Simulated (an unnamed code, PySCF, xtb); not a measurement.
Gas-phase reaction R1 → P1 + P2, each structure at its B3LYP-D3(BJ)/def2-TZVP stationary point, reached from a drawn start (curvature not checked).
R1, ClH5OSi (SMILES O.[SiH3]Cl) (charge 0, multiplicity 1):
```xyz
8

Si    -0.02489    -0.05000     1.04552
Cl     0.08178    -0.13104     3.12923
H      1.37054    -0.03715     0.57160
H     -0.73897     1.19513     0.72009
H     -0.74938    -1.25947     0.62397
O     -0.24104     0.06721    -1.74512
H      0.11515     0.87379    -2.13305
H      0.18680    -0.65847    -2.21234
```
P1: HCl (SMILES Cl), charge 0, multiplicity 1.
P2, H4OSi (SMILES O[SiH3]) (charge 0, multiplicity 1):
```xyz
6

Si    -0.4001    -0.0218     0.0071
O      1.1832    -0.4962     0.0485
H     -0.4969     1.4486    -0.1732
H     -1.0885    -0.6984    -1.1148
H     -1.0627    -0.4039     1.2740
H      1.8650     0.1717    -0.0416
```

P less R. No zero-point or thermal terms. One arrangement of each flexible species, with no search for the lowest. No counterpoise correction.

Correlated levels freeze the cores.

Programs: the unnamed code with Gaussian orbitals; PySCF for the D3/D4 terms; xtb for the GFN methods. All values are computed, each at the level named.

Problem. One of these levels gives 36.9 kJ/mol for the reaction energy. Name it.
(A) MP2/aug-cc-pV(D+d)Z
(B) GFN1-xTB
(C) BLYP-D3(BJ)/def2-TZVPPD
(D) GFN2-xTB

Solution. A, MP2/aug-cc-pV(D+d)Z. The others give 14.9 (GFN1-xTB), -7.1 (GFN2-xTB), 26.4 (BLYP-D3(BJ)/def2-TZVPPD)
